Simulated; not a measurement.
Task: The mean radii <r> (bohr) of the occupied orbitals of an atom or ion are listed with their occupations. Calculated with a radial shooting solver on a logarithmic mesh with Libxc functionals: scalar-relativistic Kohn-Sham, PBE, spin-polarised, spherical densities, finite nucleus; Fermi nuclear charge, rms radius of each element as measured or else 0.836 A^(1/3) + 0.57 fm.

orbital  occ.      <r>
1s up       1  0.01554
1s down     1  0.01554
2s up       1  0.06530
2s down     1  0.06530
2p up       3  0.05956
2p down     3  0.05957
3s up       1   0.1662
3s down     1   0.1661
3p up       3   0.1676
3p down     3   0.1675
3d up       5   0.1512
3d down     5   0.1511
4s up       1   0.3303
4s down     1   0.3303
4p up       3   0.3412

Name the element and its charge. Open shells, if any, are filled with parallel spins first.

Result: Z = 84, polonium, charge +51: Po51+ in [Ar] 3d10 4s2 4p3. The 1s radius gives Z: for a bare nucleus <r> = (2 gamma + 1)/(2Z) with gamma = sqrt(1 - (Z/c)^2), 0.01536 bohr for Z = 84, and screening makes it slightly larger (0.01554 here). The occupations add up to 33, and the charge is Z minus that.

The calculation behind this took 0.17 s of wall time on one thread (processor not recorded).
